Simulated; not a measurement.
Species: Am11+. Configuration: [Hg] 5f2 6p2. All-electron calculation, scalar-relativistic Kohn-Sham, LB94 model potential, spin-polarised, spherical densities, finite nucleus; open shells are filled with parallel spins first (spin-orbit coupling, left out, can overturn this in heavy ions); Fermi nuclear charge, rms radius 5.9048 fm. Program: a radial shooting solver on a logarithmic mesh with Libxc functionals.

X-ray form factor f0, the Fourier transform of the density (f0(0) = 84):

sin(theta)/lambda (1/angstrom)  f0 (electrons)
0.05                                    83.526
0.1                                     82.148
0.15                                    79.985
0.2                                     77.213
0.25                                    74.031
0.3                                     70.631
0.4                                     63.792
0.5                                     57.518
0.6                                     52.067
0.8                                     43.394
1                                       36.886
1.25                                    30.623
1.5                                     25.627
2                                       18.551

Timing: the calculation behind this needed 0.4 s of wall time on one thread (processor not recorded).
